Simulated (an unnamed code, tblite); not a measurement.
Removing an electron: Ni(CO)4 (NiC₄O₄). Charge 0, multiplicity 1. Geometry: PBE-D4/def2-SVP. The unnamed code, gas phase; energy differences of separate SCF runs; the oxidised species was run as a doublet alone.

```xyz
9

Ni    0.0011   -0.0013    0.0021
C     1.5171   -0.6965    0.7206
O     2.4830   -1.1394    1.1704
C    -1.4024   -0.3295    1.1058
O    -2.2963   -0.5347    1.8061
C    -0.3083   -0.7678   -1.6134
O    -0.5090   -1.2530   -2.6410
C     0.1966    1.7913   -0.2077
O     0.3182    2.9308   -0.3429
```

The xTB rows come from tblite. HOMO above LUMO, or a gap near zero within one spin, warns that the state may not be the lowest or that an electron is smeared out.

```tsv
level	−HOMO (eV)	vertical IE (eV)	−LUMO (eV)	HOMO–LUMO gap (eV)	remarks
GFN1-xTB	12.61	15.54	9.08	3.53	–
GFN2-xTB	11.85	14.68	8.40	3.46	–
PBE-D4/def2-TZVP	6.67	9.55	2.32	4.35	gap within one spin near zero (+1 doublet)
PBE0-D4/def2-TZVP	7.84	8.96	1.24	6.60	restricted SCF unstable in HF (singlet)
ωB97X-V/def2-TZVP	10.06	8.84	-1.17	11.23	restricted SCF unstable in HF (singlet)
```

Run but left out: HF/def2-SVP, MP2/def2-SVP, CCSD/def2-SVP, CCSD(T)/def2-SVP (flagged by the program: large difference).  Raw xTB energy differences between charge states are shifted by several eV; the methods need an empirical correction for them.

Timing (inputs of 9 atoms), on AMD EPYC 9R45: wB97X-V/def2-TZVP single point in the unnamed code (2 runs), 6.5 to 29 s each on 4 threads. The times give a sense of scale. The hosts were shared, and the unnamed code was a development build.
